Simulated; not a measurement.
Ar12+, configuration [He] 2s2 2p2.

Calculated with a radial shooting solver on a logarithmic mesh with Libxc functionals: scalar-relativistic Kohn-Sham, PBEsol, spin-polarised, spherical densities, finite nucleus; open shells are filled with parallel spins first; Fermi nuclear charge, rms radius 3.4274 fm.

Energy parts (hartree):
total: -431.52526
kinetic: 434.49758
electron-nucleus: -919.28069
Hartree: 71.14647
exchange-correlation: -17.88861

Orbitals (lengths in bohr, moments of r in powers of bohr; r(max) is where P^2 peaks):
orbital  occ.  eigenvalue (hartree)  <1/r>   r(max)
1s up       1             -133.4158  17.72  0.05607
1s down     1             -133.1454  17.75  0.05601
2s up       1             -25.81618  3.955   0.3188
2s down     1             -25.30692  3.911   0.3206
2p up       2             -24.01876  3.872   0.2566
2p down     0             -23.41264  3.838   0.2589

The highest occupied level is 2p up at -653.58 eV. The electron density at the nucleus is 4402 e/bohr^3 (large components only). Spin moment in Bohr magnetons: 2.

The calculation behind this took 0.06 s (wall time) on one thread (processor not recorded).
